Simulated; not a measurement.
The nuclear charge of neutral plutonium is varied continuously with 94 electrons held in [Rn] 5f6 7s2. All-electron calculation, scalar-relativistic Kohn-Sham, r2SCAN, spin-polarised, spherical densities, finite nucleus; open shells are filled with parallel spins first (spin-orbit coupling, left out, can overturn this in heavy ions); meta-GGA in the generalised Kohn-Sham scheme; Fermi nuclear charge, rms radius 5.8948 fm. Program: a radial shooting solver on a logarithmic mesh with Libxc functionals. By the Hellmann-Feynman theorem dE/dZ = E(electron-nucleus)/Z, the electronic potential at the nucleus (averaged over a nucleus of fixed radius). The scalar-relativistic energy here is not variational (the density holds large components alone), so the two differ by a part that grows with Z.

[
 {"Z": "93.75", "E (hartree)": "-29350.9889", "E(electron-nucleus)/Z (hartree)": "-794.896", "HOMO": "5f", "e(HOMO) (eV)": "-0.716", "<r> HOMO (bohr)": "1.456"},
 {"Z": "94", "E (hartree)": "-29552.8403", "E(electron-nucleus)/Z (hartree)": "-798.538", "HOMO": "5f", "e(HOMO) (eV)": "-3.166", "<r> HOMO (bohr)": "1.394"},
 {"Z": "94.25", "E (hartree)": "-29755.6323", "E(electron-nucleus)/Z (hartree)": "-802.183", "HOMO": "7s", "e(HOMO) (eV)": "-5.061", "<r> HOMO (bohr)": "4.169"},
 {"Z": "94.5", "E (hartree)": "-29959.3663", "E(electron-nucleus)/Z (hartree)": "-805.836", "HOMO": "7s", "e(HOMO) (eV)": "-6.634", "<r> HOMO (bohr)": "3.970"},
 {"Z": "94.75", "E (hartree)": "-30164.0446", "E(electron-nucleus)/Z (hartree)": "-809.496", "HOMO": "7s", "e(HOMO) (eV)": "-8.307", "<r> HOMO (bohr)": "3.802"},
 {"Z": "95", "E (hartree)": "-30369.6695", "E(electron-nucleus)/Z (hartree)": "-813.165", "HOMO": "7s", "e(HOMO) (eV)": "-10.071", "<r> HOMO (bohr)": "3.657"}
]

The central difference of E at Z = 94 is -809.287 hartree, to compare with the third column; the second derivative is -15 hartree.

Time and hardware: 6 timed runs behind this took 0.23 to 0.59 s of wall time each (median 0.26 s), on one thread (processor not recorded).
